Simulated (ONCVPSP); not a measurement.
## einsteinium (Es), ONCV: configuration errors across variants

ONCVPSP 4.0.1 input, shortened (lines: element, Z, core and valence counts, functional; n l f; lmax; l rc ep ncon nbas qcut; lloc lpopt rc5 dvloc0; l nproj debl; icmod fcfact rcfact), LDA (Perdew-Zunger), scalar-relativistic:

```
  Es 99.00   13    4        3      upf
    1    0    2.00
    2    0    2.00
    2    1    6.00
    3    0    2.00
    3    1    6.00
    3    2   10.00
    4    0    2.00
    4    1    6.00
    4    2   10.00
    4    3   14.00
    5    0    2.00
    5    1    6.00
    5    2   10.00
    5    3   11.00
    6    0    2.00
    6    1    6.00
    7    0    2.00
    3
    0    1.95    0.00    4    8    6.40
    1    1.70    0.00    4    9    4.20
    2    2.05    0.02    4    9    5.60
    3    1.10    0.00    4    8   11.20
    4    4    1.00    4.00
    0    2    3.60
    1    2    1.30
    2    1    3.90
    3    1    1.20
    3    5.25    1.55
```

In the d channel the program set the typed energies aside and used 0.050 Ha.

All-electron excitation energies from the reference (eV): (1) 5f11 6s2 6p6 7s1 6.936; (2) 5f11 6s2 6p6 7s0 19.682; (3) 5f10 6s2 6p6 7s0 46.287; (4) 5f12 6s2 6p6 7s0 6.937.

A true bound ghost makes a file unfit for plane-wave use even where its test errors are small: the radial tests pick states by their node count and pass the ghost by.

Errors AE − PS in meV (a dash: test not solved or not reliable):

```csv
change,(1),(2),(3),(4),bound ghosts,GHOST(+) flags above zero
base,-5.2,-14,+18,-56,s,"p, d"
f: nproj 3,-5.2,-14,+20,-56,"s, f","p, d"
"f: ncon 3, nbas 7",-5.2,-14,+10,-50,s,"p, d"
s: rc 2.46,-5.3,-14,+17,-47,s,"p, d"
"core correction Teter function, fcfact 5.25, rcfact 1.66",-5.3,-15,+10,-60,s,"p, d"
```

Q: Give the same row for: core correction Teter function, fcfact 3.3, rcfact 1.55.

A: -5.1, -14, +21, -54; bound ghosts: s; GHOST(+) flags above zero: p, d.

Time and hardware: 6 timed runs behind this took 4.7 to 6.1 s of wall time each (median 4.9 s), on one thread (processor not recorded).
